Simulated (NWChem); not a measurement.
|  | SMILES | formula | geometry optimised at |
|---|---|---|---|
| A | F[Si@@H]1C=NC=N1 | C2H3FN2Si | PBE0/def2-SVP |
| B | F[SiH](F)N[SiH](F)F | Si2NH3F4 | PBE0/def2-SVP |
| C | C1COCCO1 | C4H8O2 | PBE-D3(BJ)/def2-SVP |
| D | F[Si][SiH3] | Si2H3F, singlet | PBE-D3(BJ)/def2-SVP |

Rank by solvation free energy in water, lowest first, as NWChem gives it at PBE/def2-SVP with SMD on gas-phase geometries. Flexible species stand in one conformer each, which need not be the lowest.

C (-4.4 kcal/mol), A (-3.1 kcal/mol), B (-0.9 kcal/mol), D (0.4 kcal/mol)
